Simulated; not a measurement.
Values are calculated unless marked as measured or tabulated.
Ionisation ladder of protactinium, from Pa XLV to Pa LXVI. Each ion is in the ground configuration listed by NIST, and IE = E(next ion) - E(this ion). Code: a radial shooting solver on a logarithmic mesh with Libxc functionals. Model: Dirac Kohn-Sham, PBE, spin-unpolarised, spherical densities, point nucleus; open shells are shared between the two j in proportion to 2j + 1.

species,configuration,E (hartree),"IE, Delta-SCF (eV)",-e(HOMO) (eV),HOMO,<r> HOMO (bohr),"IE, NIST (eV)",kind,error (eV)
Pa XLV,[Kr] 4d10 4f1,-26083.3549,2119.9,2075.6,4f7/2,0.304,2130,theory,-10.1
Pa XLVI,[Kr] 4d10,-26005.4497,2505.8,2449.7,4d5/2,0.327,2483,theory,+22.8
Pa XLVII,[Kr] 4d9,-25913.3628,2576.6,2519.8,4d5/2,0.325,2550,theory,+26.6
Pa XLVIII,[Kr] 4d8,-25818.6759,2647.9,2590.6,4d5/2,0.323,2620,theory,+27.9
Pa XLIX,[Kr] 4d7,-25721.3678,2719.8,2661.9,4d5/2,0.321,2696,theory,+23.8
Pa L,[Kr] 4d6,-25621.4173,2792.3,2733.8,4d5/2,0.319,2766,theory,+26.3
Pa LI,[Kr] 4d5,-25518.8038,2865.3,2806.2,4d5/2,0.317,2837,theory,+28.3
Pa LII,[Kr] 4d4,-25413.5069,2938.8,2879.2,4d5/2,0.315,2968,theory,-29.2
Pa LIII,[Kr] 4d3,-25305.5065,3012.9,2952.7,4d5/2,0.313,3040,theory,-27.1
Pa LIV,[Kr] 4d2,-25194.7833,3087.5,3026.7,4d5/2,0.312,3119,theory,-31.5
Pa LV,[Kr] 4d1,-25081.3181,3162.6,3101.2,4d5/2,0.310,3193,theory,-30.4
Pa LVI,[Kr],-24965.0929,3591.3,3457.1,4p3/2,0.315,3488,theory,+103.3
Pa LVII,[Ar] 3d10 4s2 4p5,-24833.1148,3666.6,3531.3,4p3/2,0.314,3558,theory,+108.6
Pa LVIII,[Ar] 3d10 4s2 4p4,-24698.3695,3742.1,3605.7,4p3/2,0.313,3637,theory,+105.1
Pa LIX,[Ar] 3d10 4s2 4p3,-24560.8488,3817.8,3680.2,4p3/2,0.311,3709,theory,+108.8
Pa LX,[Ar] 3d10 4s2 4p2,-24420.5465,3893.6,3754.9,4p3/2,0.310,4077,theory,-183.4
Pa LXI,[Ar] 3d10 4s2 4p1,-24277.4585,3969.5,3829.7,4p3/2,0.308,4161,theory,-191.5
Pa LXII,[Ar] 3d10 4s2,-24131.5815,4394.9,4355.5,4s1/2,0.289,4370,theory,+24.9
Pa LXIII,[Ar] 3d10 4s1,-23970.0715,4474.3,4434.5,4s1/2,0.288,4454,semi-emp.,+20.3
Pa LXIV,[Ar] 3d10,-23805.6433,7258.5,7100.1,3d5/2,0.137,7181,theory,+77.5
Pa LXV,[Ar] 3d9,-23538.8991,7429.3,7269.1,3d5/2,0.137,7341,theory,+88.3
Pa LXVI,[Ar] 3d8,-23265.8761,7601.7,7439.6,3d5/2,0.136,7510,theory,+91.7

Reference values: NIST Atomic Spectra Database (exp. = measured, semi-emp. = semi-empirical, theory = theoretical value adopted there). The ionisation energy per charge of the ion left behind rises most, in proportion, at Pa LXIV ([Ar] 3d10), from 71.021 to 113.41 eV. Spin polarisation and multiplet splitting are left out, so open shells lie too high by an amount that depends on their filling. Sharing an open shell by 2j + 1 raises it above the true ground level by a part of the spin-orbit splitting, which enters the differences from NIST.

Beside tabulated values, note that spin-unpolarised runs miss the spin-polarisation part of the exchange energy of open shells.

Timing: 23 timed runs behind this took 0.08 to 0.14 s of wall time each (median 0.11 s), on one thread (processor not recorded).
